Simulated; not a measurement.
Values are calculated unless marked as measured or tabulated.
Cu4+, configuration [Ar] 3d5 4s2 (not the ground configuration).

Code: a radial shooting solver on a logarithmic mesh with Libxc functionals. Model: scalar-relativistic Kohn-Sham, LDA (Slater exchange, Perdew-Wang correlation), spin-unpolarised, spherical densities, finite nucleus; Fermi nuclear charge, rms radius 3.8823 fm.

Energy parts (Ry):
total: -3290.72725
kinetic: 3339.01949
electron-nucleus: -7764.70597
Hartree: 1258.14502
exchange-correlation: -123.18577

Orbitals (lengths in bohr, moments of r in powers of bohr; r(90%) holds 90 % of the orbital's charge):
orbital  occ.  eigenvalue (Ry)  r(90%)     <r^2>
1s          2        -656.2108  0.0933  0.003668
2s          2        -85.21362   0.365   0.06550
2p          6        -74.60791   0.338   0.05239
3s          2        -14.97049    1.02    0.5425
3p          6        -11.79840    1.08    0.5832
3d          5         -6.65370    1.21    0.6764
4s          2         -4.03293    2.58     3.604
4p          0         -3.24497    2.88     4.435
5s          0         -1.75027    5.09     14.58

The highest occupied level is 4s at -54.871 eV. The density falls to 0.001 e/bohr^3 at r = 3.16 bohr. Summed over all electrons, <r^2> = 15.63 bohr^2, which gives a Langevin (diamagnetic) susceptibility term of -12.4 x 10^-6 cm^3/mol.

Timing: the calculation behind this needed 0.11 s of wall time on one thread (processor not recorded).
